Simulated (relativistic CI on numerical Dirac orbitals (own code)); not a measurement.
Radial Dirac CI calculation of Al10+.

Command:

```sh
python run_levels.py task.json out
```

Input:

```
atom Al  Z=13  charge=10  electrons=3
nucleus A=27  rms_radius_fm=3.0610
hamiltonian dirac-coulomb  breit=on  qed=on  c_scale=1
orbitals kli  potential=per-configuration
slater_scale 0.5
correlation none
mixing on
grid step=0.0125 r_max=8.8
scf mixing=0.4 start=green max_iterations=150 tolerance=2e-08 node_fill=0.05
configurations
  [He] 2s
end
```

Output:

```
SCF 1: [He] 2s
 iter      energy (Ha)   residual   last orbital (Ha)
    1      -177.267396   9.63e-01    -18.62574
    2      -177.470784   5.73e-01    -17.61388
    3      -177.582611   7.88e-03    -16.24666
    4      -177.582591   1.98e-03    -16.22983
    5      -177.582599   1.16e-05    -16.22646
    6      -177.582599   8.11e-07    -16.22647
    7      -177.582599   9.38e-09    -16.22647
orbital energies (Ha): 1s -72.6941  2s -16.2265
configuration averages (Ha): Dirac-Coulomb, Breit, QED
  2s                            -177.582599    0.029383    0.027217
levels: no., configuration, term, J, E (cm-1), weight
   1 2s                     2S   1/2              0.0  1.00
lowest total energy -177.525999 Ha
end: converged
```

Against the reference input this run has: Slater scale 0.5. The reference run ends at -177.525999 Ha with Breit and QED terms. The change (Slater scale 0.5) leaves the energy and the levels as they were.

Run time about 0.045 s of CPU on one thread of Neoverse-N1 (shared host).
